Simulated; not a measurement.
The astatine ion At72+, configuration [Ne] 3s2 3p1 (the NIST ground configuration). All-electron calculation, scalar-relativistic Kohn-Sham, PBE, spin-unpolarised, spherical densities, point nucleus. Program: a radial shooting solver on a logarithmic mesh with Libxc functionals.

Unscreened Slater integrals over Kohn-Sham orbitals (eV). Empty in this configuration: 3d.

integral,value
"F0(3p,3p)",160.23
"F2(3p,3p)",79.697
"F0(3p,3s)",159.47
"G1(3p,3s)",103.31
"F0(3p,2p)",211.91
"F2(3p,2p)",55.567
"G0(3p,2p)",22.444
"G2(3p,2p)",24.930
"F0(3p,2s)",207.04
"G1(3p,2s)",17.781
"F0(3p,3d)",167.99
"F2(3p,3d)",80.271
"G1(3p,3d)",83.223
"G3(3p,3d)",56.540
"F0(3s,3s)",159.13
"F0(3s,2p)",207.59
"G1(3s,2p)",22.267
"F0(3s,2s)",204.56
"G0(3s,2s)",18.095
"F0(3s,3d)",167.49
"G2(3s,3d)",66.150
"F0(2p,2p)",428.05
"F2(2p,2p)",201.87
"F0(2p,2s)",403.23
"G1(2p,2s)",233.09
"F0(2p,3d)",228.45
"F2(2p,3d)",71.865
"G1(2p,3d)",69.124
"G3(2p,3d)",39.895
"F0(2s,2s)",388.07
"F0(2s,3d)",226.58
"G2(2s,3d)",59.730
"F0(3d,3d)",181.91
"F2(3d,3d)",94.786
"F4(3d,3d)",61.512

Derived for the open shells (J is the average intra-shell exchange parameter used in DFT+U). 3p: J = F2/5 = 15.94 eV.

Cost: the calculation behind this took 0.07 s of wall time on one thread (processor not recorded).
